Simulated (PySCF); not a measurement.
HOMO–LUMO gap of the Kohn–Sham levels of molecules with a metal or metalloid centre, at PBE and at PBE0.

Values in eV, from PySCF. Where two bases are given, the first is that of PBE. PBE0 is a level with its own limits.

```
system                                       basis   PBE  PBE0  PBE − PBE0
---------------------------------------  ---------  ----  ----  ----------
C[SiH2]C[CH2][Al]([CH3])[CH3] singlet     def2-SVP  4.18  6.17       -1.99
Be(Cl)(OH) singlet                       def2-TZVP  6.59  8.73       -2.14
F[SiH2]c1ccc([SiH2]Cl)cc1 singlet         def2-SVP  4.69  6.53       -1.85
Mn(MeCp)(CO)3 singlet                     def2-SVP  3.66  6.25       -2.59
B(GeH3)2(H) singlet                      def2-TZVP  3.09  5.15       -2.05
Ga(Cl)(SeH)2 singlet                     def2-TZVP  4.00  5.98       -1.99
C[Si](C)(O)O[Si](C)(O)O singlet           def2-SVP  6.61  8.95       -2.35
Al2(mu-Me)2(Cl)4 singlet                 def2-TZVP  6.72  9.02       -2.31
Al2(mu-Cl)2(Me)4 singlet                  def2-SVP  5.93  8.02       -2.10
selenium hexafluoride singlet            def2-TZVP  5.56  8.96       -3.40
Hf(Cl)3(OH) singlet                      def2-TZVP  5.62  7.82       -2.21
Ge(I)(Me) singlet                        def2-TZVP  2.07  3.83       -1.76
Al(NMe2)(SiH3)2 singlet                   def2-SVP  3.06  4.89       -1.83
Ga(OH)(NH2)2 singlet                     def2-TZVP  4.52  6.84       -2.33
In(H)(F)2(NH3) singlet                   def2-TZVP  5.74  8.31       -2.57
CO[Si](OC)(OC)[S][Al]([OH])[OH] singlet   def2-SVP  5.29  7.48       -2.19
Si(H)2(Me)2 singlet                      def2-TZVP  7.76  9.85       -2.09
In2(mu-NH2)2(Me)4 singlet                 def2-SVP  4.88  6.95       -2.07
Al(F)(H)(SH) singlet                     def2-TZVP  5.13  7.09       -1.96
C[Si](O)(O)CCB(O)O singlet                def2-SVP  6.13  8.42       -2.29
Sn(Me)2(SMe)2 singlet                     def2-SVP  3.80  5.94       -2.14
Cd(Et)(iPr) singlet                       def2-SVP  2.84  4.50       -1.66
In(F)(Cl)2 singlet                       def2-TZVP  4.07  6.39       -2.32
Sn(H)2(Cl)(Et) singlet                   def2-TZVP  5.34  7.41       -2.07
```

Problem. What do these rows say about the size and sign of the difference from PBE0?

Solution. The mean difference from PBE0 is -2.18 eV (median -2.12) and the mean absolute one 2.18 eV (median 2.12); PBE lies above in 0 and below in 24 of 24 cases. It is closest for Cd(Et)(iPr) singlet (-1.66), Ge(I)(Me) singlet (-1.76), Al(NMe2)(SiH3)2 singlet (-1.83) and furthest off for selenium hexafluoride singlet (-3.40), Mn(MeCp)(CO)3 singlet (-2.59), In(H)(F)2(NH3) singlet (-2.57).
